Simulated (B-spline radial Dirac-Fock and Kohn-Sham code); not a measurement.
**The Mc atom: differential elastic cross section for electrons at 500 eV**

Calculated with a radial B-spline solver, using relativistic (Dirac) partial waves in the static field of the Dirac-Fock atom with Furness-McCarthy exchange, without polarisation or absorption potentials.

Input file task.json (cfg lists n, l and occupation; rrms is the nuclear radius in fm):

```json
{"items": [{
  "Z": 115,
  "q": 0,
  "cfg": [[1, 0, 2], [2, 0, 2], [2, 1, 6], [3, 0, 2], [3, 1, 6], [3, 2, 10], [4, 0, 2], [4, 1, 6], [4, 2, 10], [4, 3, 14], [5, 0, 2], [5, 1, 6], [5, 2, 10], [5, 3, 14], [6, 0, 2], [6, 1, 6], [6, 2, 10], [7, 0, 2], [7, 1, 3]],
  "A": 290,
  "rrms": 6.1036,
  "do": "elastic",
  "energies": [[500, 0]],
  "theta": [0, 1, 2, 3, 5, 7, 10, 15, 20, 25, 30, 40, 50, 60, 70, 80, 90, 100, 110, 120, 130, 140, 150, 160, 170, 180]
}]}
```

Run with: `python xray2_run.py task.json out`

```
θ (°)  dσ/dΩ (a₀²/sr)  Sherman function
    0             211             0.000
    1             207             0.000
    2             193             0.000
    3             173             0.000
    5             125             0.000
    7            82.1            -0.001
   10            39.0            -0.005
   15            9.36            -0.030
   20            2.02            -0.096
   25            1.46            -0.004
   30            2.13             0.085
   40            1.51             0.190
   50          0.0827             0.748
   60           0.433            -0.294
   70           0.913            -0.123
   80           0.388            -0.064
   90          0.0146            -0.183
  100           0.229            -0.149
  110           0.242            -0.205
  120          0.0402            -0.707
  130           0.160             0.031
  140           0.294             0.074
  150          0.0666             0.199
  160           0.144            -0.046
  170           0.948            -0.014
  180            1.49             0.000
```

**Question.** What integrated cross sections go with this distribution?

**Answer.** The total elastic cross section is 17.7 a₀², the first transport cross section 3.62 a₀² and the second, weighted with (3/2) sin²θ, 4.97 a₀². The mean deflection is ⟨1 − cos θ⟩ = 0.205, and 6.7 % of the collisions scatter beyond 90°.

On this grid of angles the cross section has minima near 25°, 50°, 90°, 120°, 150°, from interference among the few low partial waves with large phase shifts.

Phase shifts modulo π (rad) for κ = −1 to −5: -0.809, -0.413, 0.266, 0.724, 0.986.
